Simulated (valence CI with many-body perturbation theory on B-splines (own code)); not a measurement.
# Ac²⁵⁺: magnetic and hyperfine properties of the levels

Computed by valence CI with perturbative core correlation (CI+MBPT): four valence electrons over a frozen Dirac-Fock core [Kr] 4d10 4f14, radial functions for each j: 11 s, 11 p, 10 d, 8 f, 5 g, 2 h, with the one-electron correlation potential Σ1 (screened to all orders), the two-electron term Σ2, the three-electron term Σ3, Breit, model QED; selected single and double excitations, second order for the rest, scaled by the run's own slope (own B-spline code, finite nucleus).

No measured spectrum was set against this ion. As an estimate, levels hold to about 250 cm⁻¹ or 0.2 % of their energy and the worst to 1 %, as in measured heavy ions of charge 2 to 7. The list stops below the first excitations out of the core.

A/g_I is the dipole constant over the nuclear g factor μ/I (μ in nuclear magnetons, uniformly magnetised nucleus), B/Q the quadrupole constant per barn. Both hold the static response of the core; the bare values leave it out. Large factors of s and p1/2 electrons are usually good to 5 to 10 %; those of open d and f shells near neutrality can be off by tens of per cent, and small factors of p3/2, d and f electrons come from cancelling terms and can be off by a factor of two or in sign, in half-filled shells by more. B is blank for J = 1/2, where it vanishes, and for nearly pure S terms. Energies count from the lowest level. Levels with J = 0 are left out.

Levels are named by their leading jj configuration (3d3/2^4 stands for four electrons in 3d with j = 3/2), which in mixed levels can hold well under half, so a name can repeat and another be missing.

```tsv
Level	E (eV)	g	A/g_I (MHz)	A/g_I bare	B/Q (MHz/b)	B/Q bare
(5s^2 5p1/2 5p3/2) J=1	51.91	1.499	-49400	-48800	27200	25700
(5s^2 5p1/2 5p3/2) J=2	54.34	1.180	98500	93600	47000	44300
(5s^2 5p3/2^2) J=2	108.16	1.317	25300	23100	7250	6880
(5s 5p1/2^2 5p3/2) J=2	111.51	1.569	261000	249000	48200	45400
(5s 5p1/2^2 5p3/2) J=1	119.47	1.074	-207000	-199000	36500	34500
```

(1) Take the isotope of mass number 227, with I = 3/2, μ = 1.1 μN and Q = 1.74 b. What is the hyperfine structure of (5s^2 5p3/2^2) J=2?

Results:

(1) From the table A = 18500 MHz, B = 12600 MHz. Shifts from the centre of gravity in MHz: F = 1/2: -72200, F = 3/2: -55500, F = 5/2: -17100, F = 7/2: 58600.

A run of the calculation behind this took 1.8 min (wall time) on one thread of Arm Neoverse V1. The host was shared, so the time is rough.
